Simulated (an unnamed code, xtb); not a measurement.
## Two isomers of C5H8NOS+

We compare X, `Cc1occ[n+]1CS`, a singlet, with Y, `OCC[n+]1ccsc1`, a singlet. Both are isolated ions in the gas phase, relaxed with PBE-D3(BJ)/def2-SVP, each in the lowest conformer that the search found.

Which of the two would you expect CCSD(T)/def2-SVP + ΔMP2/def2-TZVPP electronic energies to favour?

Structure Y; the calculation gives E(Y) − E(X) = −0.318 eV.

Level by level:

```json
{"level": "GFN2-xTB", "geometry": "GFN2-xTB", "E(Y) − E(X) (eV)": "+0.332", "departure from the last row (eV)": "+0.650", "job, with rough time for the two": "optimisation"}
{"level": "HF/STO-3G", "geometry": "GFN2-xTB", "E(Y) − E(X) (eV)": "+0.210", "departure from the last row (eV)": "+0.528", "job, with rough time for the two": "single point, 0.5 s"}
{"level": "r2SCAN-D4/def2-SVP", "geometry": "GFN2-xTB", "E(Y) − E(X) (eV)": "−0.038", "departure from the last row (eV)": "+0.280", "job, with rough time for the two": "single point, 5.1 s"}
{"level": "PBE-D3(BJ)/def2-SVP", "geometry": "PBE-D3(BJ)/def2-SVP", "E(Y) − E(X) (eV)": "+0.007", "departure from the last row (eV)": "+0.325", "job, with rough time for the two": "optimisation, 37 s"}
{"level": "HF/def2-SVP", "geometry": "PBE-D3(BJ)/def2-SVP", "E(Y) − E(X) (eV)": "+0.075", "departure from the last row (eV)": "+0.393", "job, with rough time for the two": "part of the CCSD(T) run"}
{"level": "MP2/def2-SVP", "geometry": "PBE-D3(BJ)/def2-SVP", "E(Y) − E(X) (eV)": "−0.215", "departure from the last row (eV)": "+0.103", "job, with rough time for the two": "part of the CCSD(T) run"}
{"level": "CCSD(T)/def2-SVP", "geometry": "PBE-D3(BJ)/def2-SVP", "E(Y) − E(X) (eV)": "−0.094", "departure from the last row (eV)": "+0.224", "job, with rough time for the two": "single point"}
{"level": "CCSD(T)/def2-SVP + ΔMP2/def2-TZVPP", "geometry": "PBE-D3(BJ)/def2-SVP", "E(Y) − E(X) (eV)": "−0.318", "departure from the last row (eV)": "", "job, with rough time for the two": "single point, 2.1 min"}
```

As drawn, Y has 1 C–O, 2 C∷S, 1 O–H in place of 2 C∷O, 1 C–S, 1 S–H (∷ is an aromatic bond).

GFN2-xTB, HF/STO-3G, HF/def2-SVP put the two in the other order. PBE-D3(BJ)/def2-SVP finds them nearly level. The largest departure from CCSD(T)/def2-SVP + ΔMP2/def2-TZVPP is that of GFN2-xTB, 0.650 eV. The last row adds to CCSD(T) the change of the MP2 difference between the two basis sets, here −0.224 eV, a large step that makes the value less sure.

With thermal terms from frequencies at re-optimised GFN2-xTB minima (ideal gas, soft modes damped towards free rotors, one conformer each, 298.15 K, 1 atm): the zero-point term adds +0.090 eV; ΔH is −0.242 and ΔG −0.210 eV.

The correlated steps freeze 12 core orbitals. Run with the unnamed code, xtb 6.7.1; the last row on 4 threads of Arm Neoverse V1 on a shared host.

Wall-clock times with 16 atoms in the input: unnamed code (10 runs), 0.24 to 50 s each. They ran on 4 threads of Arm Neoverse V1. Each time covers all that its run computed. The machines were shared, and the unnamed code was a development build.
